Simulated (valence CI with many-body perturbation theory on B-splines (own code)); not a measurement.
Results of a calculation; reference values are marked as such.
## Sensitivity of CI+MBPT for Lr LXXXI

Level of theory: relativistic CI+MBPT: five valence electrons over a frozen Dirac-Fock core [Ar], radial functions for each j: 6 s, 6 p, 5 d, 5 f, 1 g, with the one-electron correlation potential Σ1, the two-electron term Σ2, the three-electron term Σ3, Breit, model QED; selected CI, second order for the rest, scaled by the run's own slope (own B-spline code, finite nucleus).

No measured spectrum was set against this ion. As an estimate, large intervals hold to a few tenths of a per cent, small ones and those within an open d or f shell to about a per cent. The list stops below the first excitations out of the core. Only levels of the ground parity were solved; by the run's estimate the other parity begins above the list, which can be wrong where configurations are misplaced.

The reference run has the lowest level (3d3/2^4 3d5/2) J=5/2 and an ionisation energy of 10918.8 eV. Its largest variational space holds 9999 state functions.

Levels are named by their leading jj configuration (3d3/2^4 stands for four electrons in 3d with j = 3/2), which in mixed levels can hold well under half, so a name can repeat and another be missing. Letters in brackets count levels of one name in rising energy.

Changed runs:
A. cutoff of virtual states (hartree) 21218 → 12030
B. factor on the speed of light 1 → 100; QED terms on → off
C. natural orbitals for correlation on → off
D. size limit of the variational space 10000 → 300; second order for the rest on → off (bad on purpose)

Excitation energies of the reference run in cm⁻¹, and shifts in cm⁻¹:

```
                      Level  Reference        A      C      D
(3d3/2^3 3d5/2^2) J=5/2 [a]    2568880      -16  -1713   +156
   (3d3/2^3 3d5/2^2) J=11/2    2683710      -16  -1332  -3058
(3d3/2^3 3d5/2^2) J=7/2 [a]    2690500      -16   -938   -193
(3d3/2^3 3d5/2^2) J=3/2 [a]    2730910      -16   -341  -1341
    (3d3/2^3 3d5/2^2) J=9/2    2773690      -16   -364   -506
(3d3/2^3 3d5/2^2) J=5/2 [b]    2836210      -16   +219  +1566
(3d3/2^3 3d5/2^2) J=7/2 [b]    2883230      -16   +256   +303
    (3d3/2^3 3d5/2^2) J=1/2    2919430      -16  +1018  -4683
(3d3/2^3 3d5/2^2) J=3/2 [b]    3146110      -16  +2853   +266
     Ionisation energy (eV)    10918.8  -0.0021   -0.6   -1.7
```

Run B ends with another lowest level, (3d3/2^2 3d5/2^3) J=5/2, and an ionisation energy of 10967.3 eV.

Timing: 5 timed runs behind this took 20 to 38 s of wall time each (median 31 s), on one thread of Arm Neoverse N1. The hosts were shared, so the times are rough.
